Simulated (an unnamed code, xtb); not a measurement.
**Relative energy of two isomers of C4H8FNS**

We compare X, `NC(=S)CCCF`, a singlet, with Y, `[H]/N=C(\C)CSCF`, a singlet. Both are isolated molecules in the gas phase, relaxed with PBE0-D3(BJ)/def2-SVP; each stands in its lowest conformer found.

X (Å):

```xyz
15

C     0.6258   -1.6493    0.2453
C    -0.0938   -1.3668   -1.0514
C     0.8060   -0.6599   -2.0686
C     1.4066    0.6211   -1.5386
F     0.4194    1.4134   -0.9720
N     0.4982   -0.6903    1.1747
S     1.5473   -3.0009    0.4640
H     0.0434    0.1889    0.9550
H     1.0160   -0.7819    2.0402
H    -0.9818   -0.7426   -0.8601
H    -0.4327   -2.3230   -1.4693
H     1.6305   -1.3316   -2.3578
H     0.2166   -0.4520   -2.9760
H     1.8902    1.2012   -2.3409
H     2.1572    0.4147   -0.7576
```

Y (Å):

```xyz
15

C     0.7243   -0.4026   -2.0202
C     1.1582    0.7971   -1.2304
C     0.1992    1.3092   -0.1862
C     1.5774   -0.2543    1.6311
F     2.1610   -1.1968    0.8264
N     2.2714    1.4042   -1.3314
S    -0.1111    0.1164    1.1562
H     1.4729   -0.6732   -2.7775
H    -0.2410   -0.2182   -2.5181
H     0.5825   -1.2540   -1.3371
H     2.8469    0.9662   -2.0583
H     0.5958    2.2479    0.2255
H    -0.7957    1.5010   -0.6191
H     2.1868    0.6628    1.5912
H     1.5362   -0.6404    2.6620
```

Quicker runs give these differences E(Y) − E(X): GFN2-xTB +18.3 kcal/mol; HF/STO-3G −5.4 kcal/mol (at GFN2-xTB geometries); r2SCAN-D4/def2-SVP +21.9 kcal/mol (at GFN2-xTB geometries).

Problem. Estimate E(Y) − E(X) at the level CCSD(T)/def2-SVP + ΔMP2/def2-TZVPP.

Solution. Calculated at CCSD(T)/def2-SVP + ΔMP2/def2-TZVPP: E(Y) − E(X) = +14.6 kcal/mol, so structure X lies lower.

Level by level:

| level | geometry | E(Y) − E(X) (kcal/mol) | departure from the last row (kcal/mol) | job, with rough time for the two |
| --- | --- | --- | --- | --- |
| GFN2-xTB | GFN2-xTB | +18.3 | +3.6 | optimisation |
| HF/STO-3G | GFN2-xTB | −5.4 | −20.0 | single point, 0.4 s |
| r2SCAN-D4/def2-SVP | GFN2-xTB | +21.9 | +7.3 | single point, 4.1 s |
| PBE0-D3(BJ)/def2-SVP | PBE0-D3(BJ)/def2-SVP | +20.8 | +6.2 | optimisation, 66 s |
| HF/def2-SVP | PBE0-D3(BJ)/def2-SVP | +20.0 | +5.3 | part of the CCSD(T) run |
| MP2/def2-SVP | PBE0-D3(BJ)/def2-SVP | +19.7 | +5.1 | part of the CCSD(T) run |
| CCSD(T)/def2-SVP | PBE0-D3(BJ)/def2-SVP | +17.9 | +3.2 | single point |
| CCSD(T)/def2-SVP + ΔMP2/def2-TZVPP | PBE0-D3(BJ)/def2-SVP | +14.6 |  | single point, 75 s |

As drawn, Y has 1 C=N, 2 C–S, 1 C–H in place of 1 C–N, 1 C=S, 1 C–C, 1 N–H.

HF/STO-3G puts the two in the other order. The largest departure from CCSD(T)/def2-SVP + ΔMP2/def2-TZVPP is that of HF/STO-3G, 20.0 kcal/mol. The last row adds to CCSD(T) the change of the MP2 difference between the two basis sets, here −3.2 kcal/mol, a large step that makes the value less sure.

With thermal terms from frequencies at re-optimised GFN2-xTB minima (ideal gas, soft modes damped towards free rotors, one conformer each, 298.15 K, 1 atm): the zero-point term adds −1.6 kcal/mol; ΔH is +13.4 and ΔG +12.4 kcal/mol.

The correlated steps freeze 11 core orbitals. Programs: unnamed code, xtb 6.7.1; the last row on 4 threads of Arm Neoverse V1 on a shared host.
